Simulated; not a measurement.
The numbers below are computed, except where a source is named.
Db2+, 103 electrons, occupied as [Rn] 5f14 7s1 7p2 (not the ground configuration). Level of theory: Dirac Kohn-Sham, BLYP, spin-unpolarised, spherical densities, finite nucleus; open shells fill j = l - 1/2 first; Fermi nuclear charge, rms radius 5.96 fm (estimated from 0.836 A^(1/3) + 0.57 fm) (a radial shooting solver on a logarithmic mesh with Libxc functionals).

X-ray form factor f0, the Fourier transform of the density (f0(0) = 103):

sin(theta)/lambda (1/angstrom)  f0 (electrons)
0.05                                   101.766
0.1                                     98.551
0.15                                    94.321
0.2                                     89.770
0.25                                    85.167
0.3                                     80.596
0.4                                     71.859
0.5                                     64.180
0.6                                     57.796
0.8                                     48.238
1                                       41.453
1.25                                    35.136
1.5                                     30.127
2                                       22.302

Run time: the run behind this took 0.19 s (wall time) on one thread (processor not recorded).
